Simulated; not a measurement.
The helium ion He+, configuration 1s1 (the NIST ground configuration).

Method: non-relativistic Kohn-Sham, PBE, spin-polarised, spherical densities, point nucleus; open shells are filled with parallel spins first; computed with a radial shooting solver on a logarithmic mesh with Libxc functionals.

Energy parts (eV):
part                    energy
total                  -54.253
kinetic                 54.093
electron-nucleus      -108.496
Hartree                 16.844
exchange-correlation   -16.693

Orbitals (lengths in bohr, moments of r in powers of bohr; <r^-3> diverges for s and p1/2; r(max) is where P^2 peaks):
orbital  occ.  eigenvalue (eV)  <r^-3>  r(max)
1s up       1         -42.0386       -  0.4957

The highest occupied level is 1s up at -42.039 eV. The density falls to 0.001 e/bohr^3 at r = 1.99 bohr. Summed over all electrons, <r^2> = 0.7794 bohr^2, which gives a Langevin (diamagnetic) susceptibility term of -0.617 x 10^-6 cm^3/mol. The electron density at the nucleus is 2.592 e/bohr^3. For comparison, the ionisation energy in NIST's Atomic Spectra Database is 54.418 eV (theoretical). In exact Kohn-Sham theory the highest level is minus the ionisation energy, but local and semilocal functionals leave it too shallow, through self-interaction and a potential that decays too fast; potentials with the right tail come closer.

The calculation behind this took 0.06 s of wall time on one thread (processor not recorded).
